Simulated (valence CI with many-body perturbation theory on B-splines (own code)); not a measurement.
Values are calculated unless marked as measured or tabulated.
**Sensitivity of CI+MBPT for Hs37+**

Method: valence CI with perturbative core correlation (CI+MBPT): three valence electrons over a frozen Dirac-Fock core [Xe] 4f14, radial functions for each j: 6 s, 6 p, 5 d, 5 f, 1 g, with the one-electron correlation potential Σ1 (screened to all orders), the two-electron term Σ2, the three-electron term Σ3, Breit, model QED; selected single and double excitations, second order for the rest, scaled by the run's own slope (own B-spline code, finite nucleus).

No measured spectrum was set against this ion. As an estimate, large intervals hold to a few tenths of a per cent, small ones and those within an open d or f shell to about a per cent. Only levels of the ground parity were solved; by the run's estimate the other parity begins above the list, which can be wrong where configurations are misplaced.

The reference run has the lowest level (5d3/2^3) J=3/2 and an ionisation energy of 1295.72 eV. Its largest variational space holds 2234 state functions.

Levels are named by their leading jj configuration (3d3/2^4 stands for four electrons in 3d with j = 3/2), which in mixed levels can hold well under half, so a name can repeat and another be missing. Letters in brackets count levels of one name in rising energy.

Changed runs:
A. scale of Σ2 1 → 0
B. size limit of the variational space 10000 → 3000; second order for the rest on → off
C. logarithmic knot step 0.27 → 0.2
D. start configuration 5d3 → 5s3 (bad on purpose)

Excitation energies of the reference run in cm⁻¹, and shifts in cm⁻¹:

| Level | Reference | A | B | C |
| --- | --- | --- | --- | --- |
| (5d3/2^2 5d5/2) J=5/2 [a] | 238643 | -623 | -0.1 | +1.5 |
| (5d3/2^2 5d5/2) J=3/2 | 251535 | -235 | +0.1 | +1.8 |
| (5d3/2^2 5d5/2) J=1/2 | 265269 | -56 | +0.1 | +2.0 |
| (5d3/2^2 5d5/2) J=9/2 | 265360 | +1487 | +0.3 | +1.9 |
| (5d3/2^2 5d5/2) J=7/2 | 265529 | +787 | +0.3 | +1.8 |
| (5d3/2^2 5d5/2) J=5/2 [b] | 322829 | +1275 | +0.8 | +2.0 |
| (5d3/2 5d5/2^2) J=7/2 [a] | 499390 | -1281 | -0.1 | +3.0 |
| (5d3/2 5d5/2^2) J=9/2 | 512891 | -241 | +0.1 | +3.2 |
| (5d3/2 5d5/2^2) J=3/2 [a] | 522048 | -1816 | -0.1 | +3.1 |
| (5d3/2 5d5/2^2) J=1/2 | 529378 | -1584 | +0.3 | +3.4 |
| (5d3/2 5d5/2^2) J=5/2 [a] | 530349 | -191 | +0.2 | +3.4 |
| (5d3/2 5d5/2^2) J=11/2 | 536375 | +1503 | +0.3 | +3.6 |
| Ionisation energy (eV) | 1295.72 | -1.30 | -7e-05 | +0.0042 |

Run D: It gave no result: a shell was given more electrons than it holds. The program said: "a valence shell holds more than 4l+2 electrons".

Timing: 4 of the runs behind this took 46 to 63 s of wall time each, on one thread of Arm Neoverse V2. The hosts were shared with other jobs, which can slow a run.
